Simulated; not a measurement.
Calculated with an electronic-structure code (gas phase, PBE0-D4/def2-TZVP geometries, no zero-point term in ΔE). CBS: MP2 limit from def2 TZ/QZ plus the TZ coupled-cluster correction, frozen cores. This one scheme is used for every species. Functionals use def2-TZVPP. Each species was taken in one conformer, which may not be the lowest.

Consider the redistribution: `CO[SiH](C#N)OC` + `Cl[SiH](Cl)Cl` → `CO[SiH2]OC` + `N#C[Si](Cl)(Cl)Cl`.

| level | ΔE (kJ/mol) |
| --- | --- |
| PBE0-D4 | 19.9 |
| PBE | 18.1 |
| r2SCAN | 21.3 |
| HF/def2-QZVPP | 33.7 |

**Question.** What does CCSD(T)/CBS give? (An estimate is asked.)

**Answer.** The calculation gave: +21.4 kJ/mol. The listed levels differ from it by -1.5, -3.3, -0.1, 12.3 kJ/mol.

Largest T1 diagnostic among the species: 0.012.

In def2-TZVPP, CCSD(T) changes the Hartree–Fock value by −13.6 kJ/mol (the triples alone add −2.4 kJ/mol) and MP2 changes it by −16.4 kJ/mol. From PBE to PBE0 (25 % exact exchange), in def2-TZVPP and without D4, ΔE moves by +3.6 kJ/mol.

CCSD(T)/CBS has its own doubt, a few kJ/mol and more with outer-core shells, so smaller differences from it don't rank the levels.

Wall times of runs on species here: PBE0-D4/def2-TZVP vibrational analysis (3 runs), 30 s to 3.4 min each. They ran on 4 threads of various Arm Neoverse and Intel Xeon processors. Shared hosts; development build.
